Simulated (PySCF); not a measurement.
Method: PBE-D3(BJ)/def2-TZVP // PBE0-D3(BJ)/def2-TZVP run with PySCF 2.14.0. Gas-phase values, no solvent. One relaxed conformer stands for a flexible species; it need not be the lowest. Excitations are Tamm–Dancoff values on a coarser integration grid. The basis has no diffuse functions, so Rydberg states are missing or too high.

Reference species (SMILES): `C/C=[SiH]\C` (neutral, multiplicity 1).

```yaml
S1 oscillator strength: 0.011
S1–T1 gap (TDA): 2.24 eV
LUMO: -1.31 eV
```

Changed species: `C=C[SiH2]C` (C–C–Si–C torsion 120°).

Problem. Give the shifts of the S1 oscillator strength, S1–T1 gap (TDA) and LUMO.

Solution. the S1 oscillator strength stays essentially unchanged; the S1–T1 gap (TDA) drops by 0.34 eV, to 1.90 eV; the LUMO falls by 0.06 eV, to -1.37 eV.
